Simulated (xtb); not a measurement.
Here is a job for xtb.
```
$ xtb mol.xyz --gfn 2 --chrg -1 --opt --json

# file mol.xyz
4

C      0.13812105     0.00470566     0.92195982
Cl    -0.16243442     1.36870261    -0.16780793
Cl     0.03464874    -1.32633772    -0.09014367
H      0.87484162    -0.00514390     1.55029113
```

**Question.** Predict the total energy at the end of the optimisation from GFN2-xTB (xtb).

**Answer.** -11.9178 Eh

**Question.** Estimate the HOMO-LUMO gap that GFN2-xTB returns for this input.

**Answer.** 4.92 eV
